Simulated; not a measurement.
SnH2Me(vinyl) (C3H8Sn), relaxed as a singlet with RKS PBE-D4/def2-SVP, starting from the GFN2-xTB geometry. Force threshold 0.02 eV/Å.

In the def2 sets Sn takes a core potential; there is no spin–orbit coupling.

Start:

```tsv
atom	x (Å)	y (Å)	z (Å)
Sn1	-0.2917	-0.0062	-0.8098
H2	-1.1849	1.2541	-1.4690
H3	0.7099	-0.4979	-2.0648
C4	-1.6055	-1.6156	-0.2084
H5	-2.2325	-1.9244	-1.0361
H6	-2.2459	-1.2959	0.6061
H7	-1.0285	-2.4718	0.1231
C8	0.8814	0.6999	0.8409
C9	1.8392	1.6027	0.7585
H10	0.6491	0.2677	1.8047
H11	2.1139	2.0668	-0.1732
H12	2.3953	1.9206	1.6281
```

| step | energy (eV) | largest force component (eV/Å) | SCF passes |
| --- | --- | --- | --- |
| 1 | -9064.2152 | 1.311 | 27 |
| 2 | -9064.3334 | 0.323 | 31 |
| 3 | -9064.3536 | 0.094 | 31 |
| 4 | -9064.3539 | 0.080 | 30 |
| 5 | -9064.3553 | 0.061 | 29 |
| 6 | -9064.3602 | 0.035 | 27 |
| 7 | -9064.3602 | 0.398 | 27 |
| 8 | -9064.3662 | 0.153 | 30 |
| 9 | -9064.3735 | 0.025 | 28 |
| 10 | -9064.3771 | 0.129 | 28 |
| 11 (rejected) | -9064.3760 | 0.334 | 27 |
| 12 (rejected) | -9064.3758 | 0.339 | 29 |
| 13 | -9064.3797 | 0.021 | 29 |
| 14 | -9064.3820 | 0.080 | 28 |
| 15 | -9064.3860 | 0.225 | 27 |
| 16 | -9064.3886 | 0.157 | 29 |
| 17 | -9064.3903 | 0.133 | 27 |
| 18 (rejected) | -9064.3902 | 0.097 | 28 |
| 19 | -9064.3915 | 0.053 | 30 |
| 20 | -9064.3919 | 0.065 | 28 |
| 21 | -9064.3919 | 0.075 | 30 |
| 22 | -9064.3920 | 0.014 | 30 |

Force components are those of the run's own axes.

End:

```xyz
12

Sn   -0.5065    0.2095   -0.8090
H    -1.7591    1.3128   -1.2830
H     0.6017   -0.0169   -2.1237
C    -1.4043   -1.6841   -0.2358
H    -1.9800   -2.1034   -1.0832
H    -2.0865   -1.5318    0.6226
H    -0.6113   -2.3994    0.0549
C     0.6272    1.0324    0.8311
C     1.9560    1.2368    0.7713
H     0.0893    1.2887    1.7632
H     2.5482    1.0031   -0.1316
H     2.5253    1.6522    1.6232
```

By distances, no bond broke or formed. The bond that changes most is Sn1–H2, from 1.68 to 1.74 Å (atoms count from 1).

No frequencies were taken in this run, so the end may be a saddle point.

It took 85 s on 4 threads of Intel Xeon on a shared host.
